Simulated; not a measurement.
Pu XIII, configuration [Hg] 6p(1/2: 2, 3/2: 0). Calculated with a radial shooting solver on a logarithmic mesh with Libxc functionals: Dirac Kohn-Sham, relativistic LDA (MacDonald-Vosko exchange, VWN5 correlation), spin-unpolarised, spherical densities, finite nucleus; Fermi nuclear charge, rms radius 5.8948 fm.

Normalised radial functions P(r) = r R(r) (large component), r in bohr:

```
   r/bohr * 5p1/2, o 5p3/2, + 6s1/2 (the largest magnitude, 1.48, reaches the edge; | marks zero, & curves that meet)
0.0006167                             &+
0.0009499                             o&
 0.001452                             o*+
 0.002236                             o*+
 0.003444                             |o*+
 0.005263                             |o &
 0.008106                             | & *
  0.01249                             |+  o *
  0.01923                           + |     o *
  0.02939                         +   |       &
  0.04527                          +  | *  o
  0.06973                      *   o  | +
   0.1066                  &          |     +
   0.1641                           o+|   *
   0.2528                     +       |              o*
   0.3894                        *    |  o +
    0.595  *   o                      |         +
   0.9166          o  *  +            |
    1.412           +             o*  |
    2.157                        +    &
    3.323                             &
```

5p1/2: eigenvalue -465.42 eV, 3 radial nodes at r = 0.0509, 0.152, 0.362 bohr, <r> = 0.658 bohr, 90 % of the charge inside 0.934 bohr. 5p3/2: eigenvalue -400.59 eV, 3 radial nodes at r = 0.0610, 0.172, 0.404 bohr, <r> = 0.732 bohr, 90 % of the charge inside 1.04 bohr. 6s1/2: eigenvalue -218.86 eV, 5 radial nodes at r = 0.0149, 0.0615, 0.158, 0.346, 0.737 bohr, <r> = 1.25 bohr, 90 % of the charge inside 1.73 bohr.

The calculation behind this took 0.17 s of wall time on one thread (processor not recorded).
